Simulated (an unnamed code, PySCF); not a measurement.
Molecule: SrF2, net charge 0, singlet state. SMILES: [F][Sr][F]
Geometry: optimised at B3LYP-D3(BJ)/def2-TZVP (unnamed code).

Quantity: vertical electron affinity (to the doublet state of charge -1; a negative value means that the extra electron is unbound and the number depends on the basis; each state is the SCF solution reached for its spin), in eV. Conventions: valence correlation only, UHF/UKS for unpaired electrons, spin-orbit terms neglected. The frozen core is the preceding noble-gas configuration, with the filled d and f shells of earlier blocks. The outer core of K, Ca and their heavier congeners is not correlated, a term that matters for these elements. Elements after Kr use the def2 effective core potentials (scalar-relativistic). Only the aug- sets hold the full diffuse shells that anions need, so the other rows hang on the basis. 

| level | program | vertical electron affinity (eV) |
|---|---|---|
| HF/def2-SVPD | unnamed code | 0.45 |
| SVWN5/def2-TZVPD | unnamed code | 0.82 |
| r2SCAN/def2-TZVPD | unnamed code | 0.65 |
| BHLYP/def2-TZVPD | unnamed code | 0.65 |
| M06-2X/def2-TZVPD | PySCF | 0.63 |
| wB97X-V/def2-TZVPD | unnamed code | 0.58 |
| B2PLYP/def2-TZVPD | unnamed code | … |
| MP2/def2-QZVPPD | unnamed code | … |
| CCSD/def2-QZVPPD | unnamed code | … |

### Question
Some entries are withheld; supply them.

### Answer

- B2PLYP/def2-TZVPD, vertical electron affinity (eV): 0.60
- MP2/def2-QZVPPD, vertical electron affinity (eV): 0.51
- CCSD/def2-QZVPPD, vertical electron affinity (eV): 0.54
